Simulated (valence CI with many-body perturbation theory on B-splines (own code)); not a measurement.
## Forbidden lines of Mc CII

Calculated by valence CI with perturbative core correlation (CI+MBPT): four valence electrons over a frozen Dirac-Fock core [Ne], a basis of 11 s, 11 p, 10 d, 8 f, 5 g, 2 h functions for each j, with the one-electron correlation potential Σ1, the two-electron term Σ2, the three-electron term Σ3, Breit, model QED; selected CI, second order for the rest, scaled by the run's own slope (own B-spline code, finite nucleus).

The last digits are not significant, and no measured levels were compared; by estimate large intervals hold to a few tenths of a per cent, small ones and those within an open d or f shell to about a per cent. Among the levels kept, up to 1100 cm⁻¹ of a level comes from second order outside the variational space, and about a tenth of that is noise between levels of different J, which matters for small intervals. The start configuration was taken from a lighter ion of the sequence.

Lines 1 to 50 of 74 in falling wavelength, among levels below 12066 eV, chosen from the decays that carry over 1 % of a level's rate. Wavelengths and rates use the calculated energies. Electric multipoles are in the length gauge, E1 and E2 with the static RPA response of the core. S is in atomic units (e²a₀⁴ for E2 and M2, e²a₀⁶ for E3), for M1 in squared Bohr magnetons. Weak lines are less certain than strong ones. Lines between different terms over intervals too small for the method are left out, as are lines whose strength nearly cancels.

Levels are named by their leading jj configuration (3d3/2^4 stands for four electrons in 3d with j = 3/2), which in mixed levels can hold well under half, so a name can repeat and another be missing. Letters in brackets count levels of one name in rising energy.

```csv
λ vac (nm),Upper,Lower,Type,A (s⁻¹),S (a.u.)
2.037,(3s 3p1/2 3p3/2 3d5/2) J=5,(3s 3p1/2 3p3/2 3d3/2) J=4,M1,1.30e+09,4.49e+00
0.3630,(3s 3p1/2 3p3/2 3d5/2) J=4 [a],(3s 3p1/2^2 3d5/2) J=3,M1,1.71e+11,2.72e+00
0.3604,(3s 3p1/2 3p3/2 3d5/2) J=3 [a],(3s 3p1/2^2 3d5/2) J=2,M1,7.32e+10,8.90e-01
0.3603,(3s 3p1/2 3p3/2 3d3/2) J=3 [a],(3s 3p1/2^2 3d3/2) J=2,M1,8.87e+10,1.08e+00
0.3601,(3s 3p1/2 3p3/2 3d3/2) J=0,(3s 3p1/2^2 3d3/2) J=1,M1,1.75e+11,3.03e-01
0.3598,(3s 3p1/2 3p3/2 3d3/2) J=1 [a],(3s 3p1/2^2 3d3/2) J=1,M1,1.65e+11,8.56e-01
0.3591,(3s 3p1/2 3p3/2 3d5/2) J=5,(3s 3p1/2^2 3d5/2) J=3,E2,3.46e+10,2.03e-04
0.3578,(3s 3p1/2 3p3/2 3d5/2) J=1 [a],(3s 3p1/2^2 3d5/2) J=2,M1,1.56e+11,7.94e-01
0.3575,(3s 3p1/2 3p3/2 3d5/2) J=3 [a],(3s 3p1/2^2 3d5/2) J=3,M1,1.15e+11,1.36e+00
0.3571,(3s 3p1/2 3p3/2 3d3/2) J=4,(3s 3p1/2^2 3d3/2) J=2,E2,3.81e+10,1.78e-04
0.3570,(3s^2 3p3/2 3d5/2) J=4,(3s^2 3p1/2 3d5/2) J=3,M1,1.61e+11,2.44e+00
0.3570,(3s^2 3p3/2 3d5/2) J=4,(3s^2 3p1/2 3d5/2) J=3,E2,1.44e+10,6.72e-05
0.3564,(3s^2 3p3/2 3d5/2) J=4,(3s^2 3p1/2 3d5/2) J=2,E2,2.72e+10,1.26e-04
0.3558,(3s^2 3p1/2 3p3/2) J=1,(3s^2 3p1/2^2) J=0,M1,2.12e+11,1.06e+00
0.3550,(3s^2 3p3/2 3d5/2) J=2,(3s^2 3p1/2 3d5/2) J=3,M1,3.56e+10,2.95e-01
0.3550,(3s^2 3p3/2 3d5/2) J=2,(3s^2 3p1/2 3d5/2) J=3,E2,3.54e+10,8.91e-05
0.3545,(3s^2 3p1/2 3p3/2) J=2,(3s^2 3p1/2^2) J=0,E2,3.54e+10,8.84e-05
0.3544,(3s^2 3p3/2 3d5/2) J=2,(3s^2 3p1/2 3d5/2) J=2,M1,1.25e+11,1.03e+00
0.3537,(3s^2 3p3/2^2) J=2,(3s^2 3p1/2 3p3/2) J=2,M1,1.61e+11,1.32e+00
0.3537,(3s^2 3p3/2^2) J=2,(3s^2 3p1/2 3p3/2) J=2,E2,6.21e+10,1.54e-04
0.3524,(3s^2 3p3/2^2) J=2,(3s^2 3p1/2 3p3/2) J=1,M1,1.61e+11,1.30e+00
0.3524,(3s^2 3p3/2^2) J=2,(3s^2 3p1/2 3p3/2) J=1,E2,2.67e+10,6.49e-05
0.3518,(3s^2 3p3/2 3d5/2) J=3,(3s^2 3p1/2 3d5/2) J=3,M1,8.86e+10,1.00e+00
0.3501,(3s^2 3p3/2^2) J=0,(3s^2 3p1/2 3p3/2) J=2,E2,9.16e+10,4.30e-05
0.3492,(3s^2 3p3/2 3d5/2) J=1,(3s^2 3p1/2 3d5/2) J=2,M1,1.63e+11,7.70e-01
0.3489,(3s^2 3p3/2^2) J=0,(3s^2 3p1/2 3p3/2) J=1,M1,3.30e+11,5.19e-01
0.3278,(3s 3p1/2 3p3/2 3d5/2) J=5,(3s^2 3p1/2 3d5/2) J=3,M2,1.59e+09,5.90e-06
0.3247,(3s 3p1/2^2 3p3/2) J=2,(3s^2 3p1/2^2) J=0,M2,1.64e+09,2.64e-06
0.2950,(3s 3p1/2 3p3/2 3d3/2) J=4,(3s^2 3p1/2 3p3/2) J=2,E2,6.67e+10,1.20e-04
0.2942,(3s 3p1/2 3d3/2 3d5/2) J=5,(3s^2 3p1/2 3d5/2) J=3,E2,7.88e+10,1.71e-04
0.2932,(3s 3p1/2^2 3d3/2) J=2,(3s^2 3p1/2^2) J=0,E2,8.29e+10,8.02e-05
0.2926,(3p1/2^2 3d3/2^2) J=2,(3s 3p1/2^2 3d3/2) J=2,E2,1.57e+11,1.51e-04
0.2923,(3p1/2^2 3d3/2 3d5/2) J=4,(3s 3p1/2^2 3d5/2) J=2,E2,7.64e+10,1.31e-04
0.2920,(3p1/2^2 3d3/2 3d5/2) J=3,(3s 3p1/2^2 3d5/2) J=3,E2,6.82e+10,9.06e-05
0.2916,(3s 3p1/2 3d3/2 3d5/2) J=0,(3s^2 3p1/2 3d5/2) J=2,E2,8.10e+10,1.53e-05
0.2916,(3p1/2^2 3d3/2^2) J=2,(3s 3p1/2^2 3d3/2) J=1,E2,7.08e+10,6.66e-05
0.2907,(3p1/2^2 3d3/2 3d5/2) J=2,(3s 3p1/2^2 3d5/2) J=3,E2,9.21e+10,8.54e-05
0.2898,(3p1/2^2 3d3/2 3d5/2) J=1,(3s 3p1/2^2 3d5/2) J=3,E2,1.10e+11,6.02e-05
0.2893,(3p1/2^2 3d3/2^2) J=0,(3s 3p1/2^2 3d3/2) J=2,E2,2.39e+11,4.32e-05
0.2562,(3s 3p1/2 3p3/2 3d5/2) J=3 [a],(3s^2 3p1/2 3p3/2) J=1,E2,1.01e+11,6.95e-05
0.2559,(3s 3p1/2 3d5/2^2) J=2 [a],(3s^2 3p1/2 3d5/2) J=2,E2,1.68e+11,8.22e-05
0.2554,(3s 3p1/2 3p3/2 3d5/2) J=4 [b],(3s^2 3p1/2 3p3/2) J=2,E2,1.99e+11,1.74e-04
0.2549,(3s 3p1/2 3p3/2 3d5/2) J=1 [a],(3s^2 3p1/2 3p3/2) J=1,E2,2.16e+11,6.21e-05
0.2547,(3p1/2^2 3d5/2^2) J=4,(3s 3p1/2^2 3d5/2) J=2,E2,1.54e+11,1.32e-04
0.2547,(3s 3p1/2 3d5/2^2) J=3 [a],(3s^2 3p1/2 3d5/2) J=3,E2,1.02e+11,6.86e-05
0.2544,(3s 3p1/2 3d3/2 3d5/2) J=3 [b],(3s^2 3p1/2 3d3/2) J=2,E2,2.36e+11,1.57e-04
0.2544,(3p1/2^2 3d3/2 3d5/2) J=3,(3s 3p1/2^2 3d3/2) J=2,E2,1.41e+11,9.41e-05
0.2544,(3s 3p1/2 3d5/2^2) J=4 [b],(3s^2 3p1/2 3d5/2) J=3,E2,4.33e+11,3.71e-04
0.2541,(3s 3p1/2 3d3/2 3d5/2) J=4 [b],(3s^2 3p1/2 3d3/2) J=2,E2,2.60e+11,2.21e-04
0.2540,(3s 3p1/2 3d5/2^2) J=3 [b],(3s^2 3p1/2 3d5/2) J=2,E2,3.80e+11,2.51e-04
```

Cost: the run behind this took 3.9 min on one thread of Arm Neoverse N1. The host was shared with other jobs, which can slow a run.
